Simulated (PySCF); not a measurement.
**[Dy(CO3)]+ relaxed at several levels**

Computed with PySCF 2.14.0, def2-SVP on the ligands, density fitting, scalar-relativistic core potentials, no spin-orbit coupling, vacuum. Each row is relaxed at its own level from the same template. Distances are means of the shortest metal–ligand contacts, charges and spins Mulliken's. lcecp potentials hold a fixed number of 4f electrons in the core, out of states, spins and gaps.

| level | basis on the metal | point group | M–CO3 (Å) | charge on M (e) | strongest infrared band, degenerate modes summed (cm⁻¹) | unstable modes (below −25 cm⁻¹) |
| --- | --- | --- | --- | --- | --- | --- |
| B3LYP | lcecp-1-SVP with ECP55 | C2v | 2.017 | 1.44 | 1980 | 0 |

(1) What does the calculation give for PBE0, lcecp-1-SVP with ECP55?

One start shape was tried for each, so a minimum needn't be the lowest isomer.

Results:

(1) point group: C2v, M–CO3 (Å): 2.005, charge on M (e): 1.47, strongest infrared band, degenerate modes summed (cm⁻¹): 2019, unstable modes (below −25 cm⁻¹): 0.
```xyz
5

Dy    0.0000    0.0000   -0.3983
O     1.0996    0.0000    1.2778
O    -1.0996    0.0000    1.2778
C     0.0000    0.0000    2.1127
O     0.0000    0.0000    3.2856
```

Cost: 6 timed runs behind this (inputs of 5 atoms) took 8.4 to 42 s of wall time each (median 21 s), on 2 threads of Arm Neoverse V1. The hosts were shared with other jobs, which can slow a run.
